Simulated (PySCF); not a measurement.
Al2(mu-F)2(H)4 (Al2F2H4), SMILES [F][AlH2].[F][AlH2] (of the two monomers; the molecule is their bridged dimer), neutral, multiplicity 1.

Coordinates come from a r2SCAN-D4/def2-SVP optimisation. The isomer is the one that the SMILES or the coordinates give; other isomers of the formula were not compared.

Method: HF/def2-TZVP run with PySCF.

Isolated molecule, no solvent.

| Item | Value |
|---|---|
| total energy | -685.33764 hartree |
| point group | D2h |
| highest occupied level | -11.93 eV |
| lowest empty level | 1.96 eV |
| orbital gap | 13.89 eV |
| dipole moment | 0.00 D |
| quadrupole, principal values (traceless, Buckingham form, about the centre of nuclear charge) | -5.94, 0.38, 5.56 D·Å |
| mean static polarisability | 45.3 bohr³ (6.71 Å³) |
| polarisability, principal values | 39.2, 48.3, 48.3 bohr³ |
